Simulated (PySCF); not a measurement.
Give a PBE0-D3(BJ)/def2-SVP geometry of trimethyl phosphate (`COP(=O)(OC)OC`).

```xyz
17
C3H9O4P angstrom
C      2.313   -1.152    0.024
O      0.966   -1.054   -0.410
P      0.002    0.026    0.272
O      0.114    0.158    1.741
O     -1.432   -0.400   -0.297
C     -2.133   -1.471    0.312
O      0.315    1.344   -0.578
C     -0.204    2.591   -0.146
H      2.928   -0.370   -0.449
H      2.378   -1.056    1.119
H      2.686   -2.138   -0.283
H     -1.738   -2.438   -0.039
H     -3.186   -1.382    0.016
H     -2.052   -1.419    1.409
H     -0.150    2.677    0.951
H      0.407    3.378   -0.606
H     -1.249    2.706   -0.471
```

Orientation and origin are arbitrary. Atoms count from 1 in this order. The O–P distances run from 1.479 Å (P3=O4, drawn double) to 1.601 Å (O2–P3, drawn single), a spread of 0.122 Å. P3 (phosphoryl phosphorus) is distorted tetrahedral (angles from 101.9° to 116.4°). Of the pairs four or more bonds apart, O4···H10 is among the closest relative to their van der Waals radii: 2.64 Å, 97 % of the sum of Bondi's values. All 3 C–O bonds measure 1.418 Å.

Bonds between heavy atoms (Å): C1–O2 1.418, O2–P3 1.601, P3=O4 1.479, P3–O5 1.600, O5–C6 1.418, P3–O7 1.599, O7–C8 1.418.

Theory: PySCF, PBE0-D3(BJ)/def2-SVP geometry optimisation, gas phase.

Point group: near C3, missed by 0.09 Å at most; the miss may be what the optimiser left on a soft mode. Not checked by PBE0-D3(BJ)/def2-SVP frequencies. The numbers are those of one conformer (C1–O2–P3–O4 -42°, O2–P3–O5–C6 81°, O2–P3–O7–C8 -170°).

Time: 1.7 min; peak memory 0.65 GiB. Hardware: Arm Neoverse V1, one thread, shared host with 32 logical CPUs at a one-minute load of 20. This is the geometry optimisation.
